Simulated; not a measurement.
Cm9+, configuration [Hg] 5f5 6p2 (the NIST ground configuration).

Calculated with a radial shooting solver on a logarithmic mesh with Libxc functionals: scalar-relativistic Kohn-Sham, LDA (Slater exchange, VWN5 correlation), spin-polarised, spherical densities, finite nucleus; open shells are filled with parallel spins first (spin-orbit coupling, left out, can overturn this in heavy ions); Fermi nuclear charge, rms radius 5.8153 fm.

Energy parts (hartree):
| part | energy |
|---|---|
| total | -31163.8760 |
| kinetic | 37281.6812 |
| electron-nucleus | -79061.6645 |
| Hartree | 11106.3223 |
| exchange-correlation | -490.2150 |

Orbitals (lengths in bohr, moments of r in powers of bohr; r(90%) holds 90 % of the orbital's charge):
[
 {"orbital": "1s up", "occ.": "1", "eigenvalue (hartree)": "-4731.082", "r(90%)": "0.0238", "<1/r>": "132.5"},
 {"orbital": "1s down", "occ.": "1", "eigenvalue (hartree)": "-4731.077", "r(90%)": "0.0238", "<1/r>": "132.5"},
 {"orbital": "2s up", "occ.": "1", "eigenvalue (hartree)": "-903.4119", "r(90%)": "0.0841", "<1/r>": "31.27"},
 {"orbital": "2s down", "occ.": "1", "eigenvalue (hartree)": "-903.4075", "r(90%)": "0.0841", "<1/r>": "31.27"},
 {"orbital": "2p up", "occ.": "3", "eigenvalue (hartree)": "-740.5518", "r(90%)": "0.0830", "<1/r>": "25.51"},
 {"orbital": "2p down", "occ.": "3", "eigenvalue (hartree)": "-740.5465", "r(90%)": "0.0830", "<1/r>": "25.51"},
 {"orbital": "3s up", "occ.": "1", "eigenvalue (hartree)": "-234.8803", "r(90%)": "0.204", "<1/r>": "11.48"},
 {"orbital": "3s down", "occ.": "1", "eigenvalue (hartree)": "-234.8498", "r(90%)": "0.204", "<1/r>": "11.48"},
 {"orbital": "3p up", "occ.": "3", "eigenvalue (hartree)": "-190.1138", "r(90%)": "0.215", "<1/r>": "9.876"},
 {"orbital": "3p down", "occ.": "3", "eigenvalue (hartree)": "-190.0820", "r(90%)": "0.215", "<1/r>": "9.876"},
 {"orbital": "3d up", "occ.": "5", "eigenvalue (hartree)": "-153.6186", "r(90%)": "0.203", "<1/r>": "9.117"},
 {"orbital": "3d down", "occ.": "5", "eigenvalue (hartree)": "-153.5924", "r(90%)": "0.203", "<1/r>": "9.117"},
 {"orbital": "4s up", "occ.": "1", "eigenvalue (hartree)": "-64.89663", "r(90%)": "0.428", "<1/r>": "5.029"},
 {"orbital": "4s down", "occ.": "1", "eigenvalue (hartree)": "-64.87186", "r(90%)": "0.427", "<1/r>": "5.029"},
 {"orbital": "4p up", "occ.": "3", "eigenvalue (hartree)": "-50.28479", "r(90%)": "0.467", "<1/r>": "4.375"},
 {"orbital": "4p down", "occ.": "3", "eigenvalue (hartree)": "-50.26106", "r(90%)": "0.467", "<1/r>": "4.375"},
 {"orbital": "4d up", "occ.": "5", "eigenvalue (hartree)": "-36.41791", "r(90%)": "0.495", "<1/r>": "3.952"},
 {"orbital": "4d down", "occ.": "5", "eigenvalue (hartree)": "-36.39194", "r(90%)": "0.495", "<1/r>": "3.953"},
 {"orbital": "4f up", "occ.": "7", "eigenvalue (hartree)": "-22.04006", "r(90%)": "0.504", "<1/r>": "3.615"},
 {"orbital": "4f down", "occ.": "7", "eigenvalue (hartree)": "-22.00591", "r(90%)": "0.504", "<1/r>": "3.616"},
 {"orbital": "5s up", "occ.": "1", "eigenvalue (hartree)": "-18.44439", "r(90%)": "0.863", "<1/r>": "2.310"},
 {"orbital": "5s down", "occ.": "1", "eigenvalue (hartree)": "-18.34473", "r(90%)": "0.861", "<1/r>": "2.316"},
 {"orbital": "5p up", "occ.": "3", "eigenvalue (hartree)": "-13.79607", "r(90%)": "0.979", "<1/r>": "1.984"},
 {"orbital": "5p down", "occ.": "3", "eigenvalue (hartree)": "-13.67429", "r(90%)": "0.976", "<1/r>": "1.991"},
 {"orbital": "5d up", "occ.": "5", "eigenvalue (hartree)": "-9.11647", "r(90%)": "1.15", "<1/r>": "1.672"},
 {"orbital": "5d down", "occ.": "5", "eigenvalue (hartree)": "-8.97163", "r(90%)": "1.14", "<1/r>": "1.680"},
 {"orbital": "5f up", "occ.": "5", "eigenvalue (hartree)": "-4.73428", "r(90%)": "1.56", "<1/r>": "1.241"},
 {"orbital": "5f down", "occ.": "0", "eigenvalue (hartree)": "-4.56243", "r(90%)": "1.56", "<1/r>": "1.248"},
 {"orbital": "6s up", "occ.": "1", "eigenvalue (hartree)": "-6.41473", "r(90%)": "1.75", "<1/r>": "1.066"},
 {"orbital": "6s down", "occ.": "1", "eigenvalue (hartree)": "-6.22814", "r(90%)": "1.75", "<1/r>": "1.064"},
 {"orbital": "6p up", "occ.": "2", "eigenvalue (hartree)": "-5.06863", "r(90%)": "2.02", "<1/r>": "0.9059"},
 {"orbital": "6p down", "occ.": "0", "eigenvalue (hartree)": "-4.89452", "r(90%)": "2.04", "<1/r>": "0.8974"}
]

The highest occupied level is 5f up at -128.83 eV. The configuration is held as typed, so some empty levels lie below it. The density falls to 0.001 e/bohr^3 at r = 2.72 bohr. For comparison, the ionisation energy in NIST's Atomic Spectra Database is 144 eV (theoretical). In exact Kohn-Sham theory the highest level is minus the ionisation energy, but local and semilocal functionals leave it too shallow, through self-interaction and a potential that decays too fast; potentials with the right tail come closer. Spin moment in Bohr magnetons: 7. The spin density at the nucleus is -70.35 e/bohr^3 (1s -5.08, 2s -2.59, 3s -16.23, 4s 12.48, 5s -68.00, 6s 9.08). The electron density at the nucleus is 9.607e+06 e/bohr^3 (large components only).

Cost: the calculation behind this needed 0.28 s on one thread (processor not recorded).
